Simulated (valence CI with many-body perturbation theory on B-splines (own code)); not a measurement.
**Cf93+: calculated level list**

Calculated by valence CI with perturbative core correlation (CI+MBPT): three valence electrons over a frozen Dirac-Fock core [He], a basis of 11 s, 11 p, 10 d, 8 f, 5 g, 2 h functions for each j, with the one-electron correlation potential Σ1, the two-electron term Σ2, the three-electron term Σ3, Breit, model QED; selected CI, second order for the rest, scaled by the run's own slope (own B-spline code, finite nucleus).

The last digits are not significant, and no measured levels were compared; by estimate large intervals hold to a few tenths of a per cent, small ones and those within an open d or f shell to about a per cent.

Levels 46 to 90 of 197, with energies above the lowest level, (2s^2 2p1/2) J=1/2. "Leading %" is the weight of the configuration and term that name the level; weights of strongly mixed levels are sums over their largest components and can fall short, so below about 35 % the name and the second component can differ from the true leading terms, or belong to a minority configuration. In the jj column 3d3/2^4 stands for four electrons in 3d with j = 3/2.

```csv
No.,Configuration,Term,J,E (Ry),Leading %,g,Leading jj,Second component
46,2s 2p 3s,2P°,1/2,2009.6,89,0.814,2s 2p3/2 3s (100 %),11 % 2s 2p 3s 4P°
47,2s 2p 3p,2D,5/2,2010.1,44,1.267,2s 2p3/2 3p1/2 (100 %),38 % 2s 2p 3p 4D
48,2s 2p 3p,4P,3/2,2010.3,45,1.587,2s 2p3/2 3p1/2 (100 %),27 % 2s 2p 3p 4S
49,2s 2p 3s,2P°,3/2,2010.7,82,1.351,2s 2p3/2 3s (100 %),17 % 2s 2p 3s 4P°
50,2s 2p 3p,2P,1/2,2019.9,45,1.256,2s 2p3/2 3p1/2 (99 %),22 % 2s 2p 3p 2S
51,2s 2p 3p,2D,3/2,2020.0,60,0.944,2s 2p3/2 3p1/2 (99 %),19 % 2s 2p 3p 2P
52,2p2 3s,4P,3/2,2033.1,88,1.624,2p1/2 2p3/2 3s (100 %),9 % 2p2 3s 2P
53,2p2 3s,2D,5/2,2034.2,66,1.268,2p1/2 2p3/2 3s (100 %),34 % 2p2 3s 4P
54,2p2 3s,2P,1/2,2034.2,66,1.267,2p1/2 2p3/2 3s (99 %),33 % 2p2 3s 4P
55,2p2 3s,2D,3/2,2035.1,64,0.911,2p1/2 2p3/2 3s (100 %),35 % 2p2 3s 2P
56,2p2 3p,4P°,1/2,2040.4,50,1.711,2p1/2 2p3/2 3p1/2 (100 %),28 % 2p2 3p 4D°
57,2p2 3p,4D°,3/2,2040.7,53,1.091,2p1/2 2p3/2 3p1/2 (100 %),24 % 2p2 3p 2D°
58,2p2 3p,2F°,5/2,2041.4,51,1.002,2p1/2 2p3/2 3p1/2 (100 %),30 % 2p2 3p 2D°
59,2p2 3p,2P°,3/2,2047.8,44,1.267,2p1/2 2p3/2 3p1/2 (99 %),23 % 2p2 3p 2D°
60,2s2 4s,2S,1/2,2095.1,98,1.979,2s^2 4s (98 %),
61,2s2 4p,2P°,1/2,2099.1,98,0.644,2s^2 4p1/2 (98 %),
62,2s 2p 4s,4P°,1/2,2116.8,78,2.211,2s 2p1/2 4s (100 %),21 % 2s 2p 4s 2P°
63,2s 2p 4s,4P°,3/2,2119.6,57,1.488,2s 2p1/2 4s (100 %),43 % 2s 2p 4s 2P°
64,2s 2p 4p,4D,1/2,2120.3,67,0.361,2s 2p1/2 4p1/2 (100 %),21 % 2s 2p 4p 2P
65,2s 2p 4s,2P°,1/2,2120.6,89,0.764,2s 2p1/2 4s (100 %),11 % 2s 2p 4s 4P°
66,2s 2p 4p,4D,3/2,2123.1,38,1.043,2s 2p1/2 4p1/2 (100 %),36 % 2s 2p 4p 2D
67,2s 2p 4p,4P,1/2,2124.6,41,1.725,2s 2p1/2 4p1/2 (100 %),30 % 2s 2p 4p 2S
68,2s 2p 3p,4D,7/2,2129.6,100,1.374,2s 2p3/2 3p3/2 (100 %),
69,2s 2p 3p,2P,3/2,2130.9,55,1.444,2s 2p3/2 3p3/2 (100 %),32 % 2s 2p 3p 4S
70,2s 2p 3p,4P,5/2,2132.9,53,1.363,2s 2p3/2 3p3/2 (100 %),42 % 2s 2p 3p 2D
71,2s 2p 3p,2S,1/2,2133.5,47,1.294,2s 2p3/2 3p3/2 (100 %),39 % 2s 2p 3p 2P
72,2s 2p 3d,4D°,5/2,2137.0,43,1.186,2s 2p3/2 3d3/2 (100 %),23 % 2s 2p 3d 2D°
73,2s 2p 3d,2F°,7/2,2137.7,48,1.155,2s 2p3/2 3d3/2 (100 %),42 % 2s 2p 3d 4F°
74,2s 2p 3d,4D°,3/2,2137.8,43,1.277,2s 2p3/2 3d3/2 (100 %),39 % 2s 2p 3d 4P°
75,2s 2p 3d,4P°,1/2,2138.6,81,2.060,2s 2p3/2 3d3/2 (100 %),16 % 2s 2p 3d 4D°
76,2s 2p 3p,2D,5/2,2140.4,70,1.239,2s 2p3/2 3p3/2 (100 %),17 % 2s 2p 3p 4D
77,2s 2p 3p,2P,3/2,2142.5,56,1.208,2s 2p3/2 3p3/2 (100 %),29 % 2s 2p 3p 2D
78,2s 2p 3p,2S,1/2,2143.1,58,1.702,2s 2p3/2 3p3/2 (100 %),20 % 2s 2p 3p 2P
79,2s 2p 3d,2D°,3/2,2147.1,60,0.886,2s 2p3/2 3d3/2 (98 %),13 % 2s 2p 3d 4F°
80,2s 2p 3d,2F°,5/2,2147.1,67,0.903,2s 2p3/2 3d3/2 (99 %),16 % 2s 2p 3d 4F°
81,2s 2p 3d,2P°,1/2,2148.5,72,0.594,2s 2p3/2 3d3/2 (100 %),23 % 2s 2p 3d 4D°
82,2s2 4p,2P°,3/2,2149.7,97,1.311,2s^2 4p3/2 (97 %),
83,2s2 4d,2D,3/2,2151.9,98,0.784,2s^2 4d3/2 (98 %),
84,2p2 4s,4P,1/2,2154.2,44,1.978,2p1/2^2 4s (98 %),32 % 2p2 4s 2S
85,2p2 4p,2P°,1/2,2157.4,47,0.643,2p1/2^2 4p1/2 (98 %),37 % 2p2 4p 4D°
86,2p2 3p,4D°,5/2,2162.6,51,1.383,2p1/2 2p3/2 3p3/2 (99 %),35 % 2p2 3p 4P°
87,2p2 3p,2P°,1/2,2163.0,38,1.525,2p1/2 2p3/2 3p3/2 (98 %),29 % 2p2 3p 4P°
88,2p2 3p,2D°,3/2,2163.2,50,1.070,2p1/2 2p3/2 3p3/2 (95 %),18 % 2p2 3p 2P°
89,2p2 3p,2F°,7/2,2163.3,63,1.185,2p1/2 2p3/2 3p3/2 (95 %),32 % 2p2 3p 4D°
90,2s 2p 3d,4F°,9/2,2163.6,100,1.286,2s 2p3/2 3d5/2 (100 %),
```

Run time: the run behind this took 52 s of wall time on one thread of Intel Xeon 6975P-C (Granite Rapids). The host was shared, so the time is rough.
